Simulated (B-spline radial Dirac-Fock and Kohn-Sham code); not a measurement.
# How the binding energies of Sg³²⁺ add up

System: the Sg³²⁺ ion in the configuration 1s2 2s2 2p6 3s2 3p6 3d10 4s2 4p6 4d10 4f14 5s2 5p6 5d6 (predicted ground configuration); nuclear rms radius 5.9666 fm (A = 269).

Input file task.json (cfg lists n, l and occupation; rrms is the nuclear radius in fm):

```json
{"items": [{
  "Z": 106,
  "q": 32,
  "cfg": [[1, 0, 2], [2, 0, 2], [2, 1, 6], [3, 0, 2], [3, 1, 6], [3, 2, 10], [4, 0, 2], [4, 1, 6], [4, 2, 10], [4, 3, 14], [5, 0, 2], [5, 1, 6], [5, 2, 6]],
  "A": 269,
  "rrms": 5.9666,
  "do": ["binding"]
}]}
```

Launch: `python xray_run.py task.json out`

Model: multi-electron Dirac-Fock with separately optimised hole states, Breit and Lamb-shift corrections added in first order. Program: a radial finite-basis atomic code. Correlation energy is missing from these numbers. Energies are counted from the vacuum level.

All terms are in eV, carry their sign (relaxation lowers the binding energy) and add up to the binding energy; ⟨r⟩ is the mean radius of the orbital in the initial state.

| subshell | −ε (Koopmans) | relaxation | Breit | self-energy | vacuum polarisation | binding energy | ⟨r⟩ (bohr) |
| --- | --- | --- | --- | --- | --- | --- | --- |
| K | 167063.0 | -105.13 | -800.01 | -627.02 | 197.69 | 165728.6 | 0.011 |
| L1 | 34054.7 | -56.22 | -108.36 | -114.42 | 35.89 | 33811.6 | 0.045 |
| L2 | 33035.4 | -63.45 | -179.99 | -20.04 | 7.23 | 32779.2 | 0.035 |
| L3 | 25058.6 | -53.55 | -83.32 | -10.52 | -0.96 | 24910.2 | 0.048 |
| M1 | 9781.6 | -26.83 | -23.23 | -26.77 | 8.62 | 9713.4 | 0.117 |
| M2 | 9308.7 | -28.84 | -38.47 | -5.44 | 1.94 | 9237.9 | 0.109 |
| M3 | 7386.1 | -23.76 | -16.86 | -3.02 | -0.31 | 7342.1 | 0.131 |
| M4 | 6663.6 | -27.87 | -16.11 | 1.43 | -0.35 | 6620.7 | 0.112 |
| M5 | 6315.2 | -26.32 | -10.86 | 0.60 | -0.32 | 6278.3 | 0.118 |
| N1 | 3420.2 | -8.32 | -6.22 | -7.58 | 2.46 | 3400.6 | 0.252 |
| N2 | 3195.2 | -8.67 | -10.21 | -1.42 | 0.55 | 3175.5 | 0.248 |
| N3 | 2647.7 | -6.50 | -3.99 | -0.77 | -0.11 | 2636.4 | 0.286 |
| N4 | 2297.9 | -7.13 | -3.44 | 0.45 | -0.11 | 2287.7 | 0.279 |
| N5 | 2203.4 | -6.53 | -2.07 | 0.23 | -0.10 | 2195.0 | 0.289 |
| N6 | 1746.2 | -7.74 | -0.87 | 0.45 | -0.09 | 1738.0 | 0.269 |
| N7 | 1719.2 | -7.42 | -0.24 | 0.35 | -0.08 | 1711.8 | 0.274 |
| O1 | 1493.7 | -1.36 | -1.97 | -2.35 | 0.77 | 1488.8 | 0.489 |
| O2 | 1389.1 | -1.38 | -3.07 | -0.42 | 0.17 | 1384.4 | 0.496 |
| O3 | 1219.9 | -0.97 | -1.19 | -0.22 | -0.04 | 1217.4 | 0.558 |
| O4,5 | 1048.5 | -0.86 | -0.70 | 0.10 | -0.03 | 1047.0 | 0.593 |

For the deepest level, K (1s), the Breit terms make up -0.483 % of the binding energy, QED -0.259 % and orbital relaxation -0.063 %.

Spin-orbit splittings: 2p 7869.0 eV, 3p 1895.8 eV, 3d 342.4 eV, 4p 539.1 eV, 4d 92.74 eV, 4f 26.21 eV, 5p 166.9 eV.

Going to the tabulated ground configuration of the next ion removes an electron from O4,5 (5d), computed at 1047.0 eV. NIST lists 1036 ± 4 eV as the ionisation energy of this species (theoretical), -10.99 eV from the computed value. Where a p, d or f shell is open in either ion the computed value averages over both j values and all terms, while the table refers to the lowest levels; that difference holds spin-orbit splitting (largest in heavy or highly charged ions), term energies where several electrons share open shells, and correlation, and it can reach 10 % or more.
